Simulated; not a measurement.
`C#[C][ZnH]` + `B[SiH2]C` → `C[SiH2][BH][ZnH]` + acetylene  (formal exchange of groups at a Zn–C bond)

Gas-phase electronic energies from the program, PBE0-D4/def2-TZVP geometries. CBS: MP2 limit from def2 TZ/QZ plus the TZ coupled-cluster correction, frozen cores. This one scheme is used for every species. DFT in def2-TZVPP. Scalar relativity is left out up to krypton. Each species was taken in one conformer, which may not be the lowest.

`C#[C][ZnH]`:

Cartesian coordinates in Å:
```
C 0.283 -1.542 -0.110
C 0.065 -0.354 -0.028
Zn -0.275 1.492 0.105
H 0.476 -2.588 -0.182
H -0.550 2.991 0.215
```

`B[SiH2]C`:

Z-matrix (Å, degrees):
```
Si
C 1 1.876
B 1 2.010 2 116.0
H 1 1.496 2 109.7 3 -120.9
H 1 1.495 2 109.8 3 122.6
H 2 1.092 1 110.7 3 -60.3
H 2 1.092 1 110.7 3 59.3
H 2 1.092 1 111.2 3 179.5
H 3 1.197 1 119.3 2 177.5
H 3 1.197 1 123.7 2 -3.1
```

`C[SiH2][BH][ZnH]`:

```xyz
11

C     1.535   -0.239    0.663
Si   -0.096   -1.064    0.229
B    -1.372    0.028   -0.859
Zn   -1.375    2.100   -0.972
H     2.126   -0.048   -0.237
H     2.131   -0.867    1.328
H     1.364    0.718    1.162
H    -0.886   -1.282    1.488
H     0.176   -2.416   -0.344
H    -2.246   -0.588   -1.408
H    -1.358    3.657   -1.048
```

`C#C`:

Cartesian coordinates in Å:
```
C 0.197 -0.229 -0.516
C -0.197 0.229 0.516
H 0.549 -0.637 -1.435
H -0.549 0.637 1.435
```

```
          level  ΔE (kJ/mol)
         PBE-D4         52.0
           PBE0         59.0
CCSD/def2-TZVPP         68.3
 MP2/def2-QZVPP         69.5
```

What does CCSD(T)/CBS give? (Estimate.)

Computed: +60.8 kJ/mol. The listed levels differ from it by -8.8, -1.8, 7.5, 8.7 kJ/mol.

Largest T1 diagnostic among the species: 0.016.

From PBE to PBE0 (25 % exact exchange), in def2-TZVPP and without D4, ΔE moves by +4.9 kJ/mol. The D4 term adds −3.4 kJ/mol with B3LYP and −2.0 kJ/mol with PBE0; it sums over pairs of atoms, weighted by their polarisabilities, and B3LYP, whose exchange is more repulsive, gets the larger term.

B3LYP here is the variant with VWN-RPA as its local correlation; programs differ in this.

Wall times of runs on species here (4 to 11 atoms): PBE0-D4/def2-TZVPP single point (4 runs), 0.4 to 4 s each on 2 to 4 threads; PBE-D4/def2-TZVPP single point (4 runs), 0.4 to 3.2 s each on 2 to 4 threads; CCSD(T)/def2-QZVPP single point, 10 s on 2 threads; MP2/def2-QZVPP single point, 17 s on 2 threads; CCSD(T)/def2-TZVPP single point (2 runs), 1.1 to 36 s each on 2 threads; PBE0-D4/def2-TZVP vibrational analysis (2 runs), 6 to 82 s each on 2 threads. They ran on various Arm Neoverse and Intel Xeon processors (where recorded). Some hosts were shared, and the program was a development build.
